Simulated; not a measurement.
Reactions of C₃H₈Si₂ (`[SiH3]C=C=C[SiH3]`).

Computed with an electronic-structure code on PBE0-D4/def2-TZVP structures; ΔE is electronic, products minus reactants. CCSD(T)/CBS adds triple-zeta CCSD(T) − MP2 to the extrapolated MP2 energy (def2 sets, frozen cores). This one scheme is used for every species. Functionals use def2-TZVPP. def2 core potentials past Kr. For Br, Ga, Ge, Sn outer-core shells are correlated without core-valence functions, which leaves a few kJ/mol of doubt a bond. Scalar relativity is left out up to krypton. One conformer a species, not always the lowest.

```csv
reaction,CCSD(T)/CBS(def2) (kJ/mol)
`[SiH3]C=C=C[SiH3]` + `NC(N)(F)F` → `NC(F)(F)N[SiH3]` + `C=C=C[SiH3]`,-30
`[SiH3]C=C=C[SiH3]` + `C[O][Ga]([OH])[Br]` → `C[O][Ga]([Br])[O][SiH3]` + `C=C=C[SiH3]`,-83
`[SiH3]C=C=C[SiH3]` + `[OH][GeH]` → `[SiH3][O][GeH]` + `C=C=C[SiH3]`,-77
`[SiH3]C=C=C[SiH3]` + `[NH2][SnH]([OH])[F]` → `[NH2][SnH]([F])[O][SiH3]` + `C=C=C[SiH3]`,-88
`[SiH3]C=C=C[SiH3]` + `C=CC[SiH3]` → `C=C([SiH3])C[SiH3]` + `C=C=C[SiH3]`,?
`[SiH3]C=C=C[SiH3]` + `SS` → `[SiH3]SS` + `C=C=C[SiH3]`,?
`[SiH3]C=C=C[SiH3]` + `N[CH2][GeH3]` → `[SiH3]N[CH2][GeH3]` + `C=C=C[SiH3]`,?
`[SiH3]C=C=C[SiH3]` + `OB(Cl)CF` → `FCB(Cl)O[SiH3]` + `C=C=C[SiH3]`,-85
`[SiH3]C=C=C[SiH3]` + `O[Si]1(O)CO1` → `O[Si]1(O[SiH3])CO1` + `C=C=C[SiH3]`,-88
`[SiH3]C=C=C[SiH3]` + `CSSS` → `[SiH3]CSSS` + `C=C=C[SiH3]`,21
```

**Question.** Fill in the missing values. (An estimate is asked.)

**Answer.** The program gave: `[SiH3]C=C=C[SiH3]` + `C=CC[SiH3]` → `C=C([SiH3])C[SiH3]` + `C=C=C[SiH3]`: +18.0 kJ/mol; `[SiH3]C=C=C[SiH3]` + `SS` → `[SiH3]SS` + `C=C=C[SiH3]`: -42.1 kJ/mol; `[SiH3]C=C=C[SiH3]` + `N[CH2][GeH3]` → `[SiH3]N[CH2][GeH3]` + `C=C=C[SiH3]`: -30.1 kJ/mol.

Largest T1 diagnostic: 0.016, for `[OH][GeH]`.

Wall times of runs on species here (4 to 15 atoms): PBE0-D4/def2-TZVPP single point (22 runs), 0.65 to 11 s each on 2 to 4 threads, plus one NVIDIA H100 GPU for 2 of the runs; PBE0-D4/def2-TZVP vibrational analysis (16 runs), 11 s to 9.2 min each on 2 to 4 threads, plus one NVIDIA H100 GPU for one of the runs. They ran on various AMD EPYC, Arm Neoverse and Intel Xeon processors (where recorded). Some hosts and some GPUs were shared, and the program was a development build.
